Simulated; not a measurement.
Values are calculated unless marked as measured or tabulated.
The lawrencium ion Lr+, 102 electrons, occupied as [Rn] 5f14 7s2.

Code: a radial shooting solver on a logarithmic mesh with Libxc functionals. Model: scalar-relativistic Kohn-Sham, PBE, spin-unpolarised, spherical densities, point nucleus.

Energy parts (eV):
| part | energy |
|---|---|
| total | -1021762.31 |
| kinetic | 1280334.96 |
| electron-nucleus | -2658812.88 |
| Hartree | 372567.82 |
| exchange-correlation | -15852.21 |

Orbitals (lengths in bohr, moments of r in powers of bohr; <r^-3> diverges for s and p1/2; r(90%) holds 90 % of the orbital's charge):
| orbital | occ. | eigenvalue (eV) | <1/r> | <r^-3> | r(90%) |
|---|---|---|---|---|---|
| 1s | 2 | -154359.0 | 154.8 | - | 0.0214 |
| 2s | 2 | -30207.96 | 36.47 | - | 0.0751 |
| 2p | 6 | -23834.69 | 27.99 | 78270 | 0.0761 |
| 3s | 2 | -7895.268 | 13.22 | - | 0.182 |
| 3p | 6 | -6172.794 | 10.90 | 19870 | 0.196 |
| 3d | 10 | -4954.640 | 9.951 | 1955 | 0.186 |
| 4s | 2 | -2143.944 | 5.788 | - | 0.379 |
| 4p | 6 | -1585.328 | 4.888 | 5542 | 0.420 |
| 4d | 10 | -1120.987 | 4.401 | 507.6 | 0.444 |
| 4f | 14 | -660.5867 | 4.059 | 117.9 | 0.443 |
| 5s | 2 | -507.6775 | 2.694 | - | 0.752 |
| 5p | 6 | -327.2808 | 2.259 | 1466 | 0.866 |
| 5d | 10 | -165.9976 | 1.903 | 113.7 | 1.02 |
| 6s | 2 | -79.0813 | 1.141 | - | 1.66 |
| 6p | 6 | -37.7328 | 0.8608 | 218.2 | 2.18 |
| 5f | 14 | -19.7167 | 1.347 | 14.73 | 1.57 |
| 7s | 2 | -11.4722 | 0.3933 | - | 4.60 |

The highest occupied level is 7s at -11.472 eV. The density falls to 0.001 e/bohr^3 at r = 4.55 bohr. Summed over all electrons, <r^2> = 69.90 bohr^2, which gives a Langevin (diamagnetic) susceptibility term of -55.4 x 10^-6 cm^3/mol. For comparison, the ionisation energy in NIST's Atomic Spectra Database is 14.54 eV (theoretical). In exact Kohn-Sham theory the highest level is minus the ionisation energy, but local and semilocal functionals leave it too shallow, through self-interaction and a potential that decays too fast; potentials with the right tail come closer.

Beside tabulated values, note that scalar-relativistic runs lack spin-orbit coupling.

Timing: the calculation behind this took 0.16 s of wall time on one thread (processor not recorded).
